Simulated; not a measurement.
All-electron atom: At2+ in [Hg] 6p2 7s1 (not the ground configuration). All-electron calculation, Dirac Kohn-Sham, B86b exchange with PBE correlation, spin-unpolarised, spherical densities, finite nucleus; open shells fill j = l - 1/2 first; Fermi nuclear charge, rms radius 5.5391 fm. Program: a radial shooting solver on a logarithmic mesh with Libxc functionals.

X-ray form factor f0, the Fourier transform of the density (f0(0) = 83):

sin(theta)/lambda (1/angstrom),f0 (electrons)
0.05,81.851
0.1,79.026
0.15,75.489
0.2,71.680
0.25,67.775
0.3,63.942
0.4,56.943
0.5,50.990
0.6,45.955
0.8,37.986
1,31.864
1.25,25.821
1.5,21.273
2,15.942

The calculation behind this took 0.24 s (wall time) on one thread of Arm Neoverse N1. The host was shared with other jobs, which can slow a run.
